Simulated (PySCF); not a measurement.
C5H7O2P.
Structure used (PBE0-D3(BJ)/def2-SVP), in Å, numbered top down from 1:
```xyz
15
C5H7O2P angstrom
C     -2.468   -1.389    0.558
C     -1.791   -0.268    0.301
P     -0.492    0.244    1.423
O     -0.342   -0.592    2.643
O     -0.859    1.800    1.726
C      0.954    0.358    0.424
C      1.968    0.360   -0.248
C      3.178    0.362   -1.044
H     -2.228   -1.988    1.442
H     -3.274   -1.736   -0.096
H     -2.002    0.358   -0.573
H     -0.742    1.963    2.672
H      2.979   -0.013   -2.060
H      3.590    1.379   -1.129
H      3.945   -0.282   -0.587
```

Linear response at CAM-B3LYP/def2-SVPD (PySCF, frozen core in the response, non-relativistic).

Static isotropic polarisability: 90.66 au (13.43 Å³), principal values 71.2, 79.5, 121.3 au.

What is the polarisability at 1064 nm and at the sodium D line?

91.59 au at 1064 nm (+1.0 %), 93.82 au at 589.3 nm (+3.5 %). The rise at 589.3 nm is 3.39 times that at 1064 nm; a pure ω² law gives 3.26. The lowest singlet lies at 216 nm, shorter than both wavelengths.

What is the isotropic C6 coefficient between two such molecules, C6 = (3/π)∫α(iω)² dω?

3161 au (Eh·bohr⁶) by a ten-point quadrature over imaginary frequencies, which is 1890 eV·Å⁶ or 182 J·nm⁶/mol.

Which effective excitation energy ω̄ makes London's formula C6 = (3/4)α²ω̄ exact here?

ω̄ = 4·C6/(3α²) = 0.513 Eh = 14.0 eV. A one-pole form α(ω) = α/(1 − ω²/ω̄²) fitted to the 1064 nm value gives 11.6 eV. London's choice of the ionisation energy (10.01 eV, ΔSCF at the same level) gives C6 = 2270 au, 28 % too low.

The lowest 10 singlets have (eV, f): 5.74, 0.001; 6.04, 0.016; 6.10, 0.000; 6.32, 0.002; 6.84, 0.094; 7.20, 0.483; 7.28, 0.055; 7.45, 0.019; 7.48, 0.024; 7.58, 0.017. What share of the static polarisability do they carry in the sum over states α = Σ f/ω²?

10.35 au, 11.4 % of α; the largest term, 6.91 au, is that of the state at 7.20 eV. Their oscillator strengths add up to 0.71. Higher states carry the rest.

What n − 1 at the D line would an ideal gas of it have at 273.15 K and 1 atm (2.6868 × 10¹⁹ cm⁻³), by n − 1 = 2π·N·α′?

23.47 × 10⁻⁴, a formal value whether or not that pressure can be reached.

What molar refraction at the D line follows from R = (4π/3)·N_A·α′, with α′ the polarisability volume?

α′ = 13.90 Å³ gives R = 35.07 cm³/mol, for isolated, non-vibrating species.

What three-body coefficient follows from the one-pole estimate C9 = (3/4)·α·C6?

215000 au. This is an estimate from the two numbers above, not a computed integral.

How many electrons N does the Slater–Kirkwood formula C6 = (3/4)·√N·α^(3/2) need to give this C6?

N = (4·C6/3)²/α³ = 23.8; the species has 68 electrons in all.

One conformer stands for the species.

The TDDFT CAM-B3LYP/def2-SVPD run behind this (15 atoms in its input) needed 6.3 min (wall time) on one thread (processor not recorded).
